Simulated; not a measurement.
Species: Rn. Configuration: [Rn].

Method: scalar-relativistic Kohn-Sham, r2SCAN, spin-unpolarised, spherical densities, finite nucleus; meta-GGA in the generalised Kohn-Sham scheme; Fermi nuclear charge, rms radius 5.6915 fm; computed with a radial shooting solver on a logarithmic mesh with Libxc functionals.

Energy parts (hartree):
| part | energy |
|---|---|
| total | -23550.2104 |
| kinetic | 26987.3998 |
| electron-nucleus | -59069.3970 |
| Hartree | 8951.8854 |
| exchange-correlation | -420.0987 |

Orbitals (lengths in bohr, moments of r in powers of bohr):
| orbital | occ. | eigenvalue (hartree) | <r^4> | <r^2> |
|---|---|---|---|---|
| 1s | 2 | -3626.016 | 2.787e-07 | 0.0003154 |
| 2s | 2 | -661.5142 | 0.00003937 | 0.004752 |
| 2p | 6 | -561.0113 | 0.00003380 | 0.004120 |
| 3s | 2 | -162.7199 | 0.001397 | 0.03043 |
| 3p | 6 | -134.1870 | 0.001598 | 0.03194 |
| 3d | 10 | -106.7454 | 0.001231 | 0.02653 |
| 4s | 2 | -39.07837 | 0.02948 | 0.1434 |
| 4p | 6 | -29.69896 | 0.03995 | 0.1650 |
| 4d | 10 | -19.32821 | 0.05221 | 0.1830 |
| 4f | 14 | -8.04573 | 0.07212 | 0.1964 |
| 5s | 2 | -7.53583 | 0.6279 | 0.6650 |
| 5p | 6 | -4.80234 | 1.063 | 0.8541 |
| 5d | 10 | -1.74009 | 2.836 | 1.329 |
| 6s | 2 | -0.82767 | 24.09 | 3.986 |
| 6p | 6 | -0.29570 | 79.10 | 6.959 |

The highest occupied level is 6p at -8.047 eV. The electron density at the nucleus is 4.092e+06 e/bohr^3 (large components only). For comparison, the ionisation energy in NIST's Atomic Spectra Database is 10.749 eV (measured). In exact Kohn-Sham theory the highest level is minus the ionisation energy, but local and semilocal functionals leave it too shallow, through self-interaction and a potential that decays too fast; potentials with the right tail come closer. Summed over all electrons, <r^2> = 75.88 bohr^2, which gives a Langevin (diamagnetic) susceptibility term of -60.1 x 10^-6 cm^3/mol.

Beside tabulated values, note that scalar-relativistic runs lack spin-orbit coupling.

Run time: the calculation behind this took 0.12 s of wall time on one thread (processor not recorded).
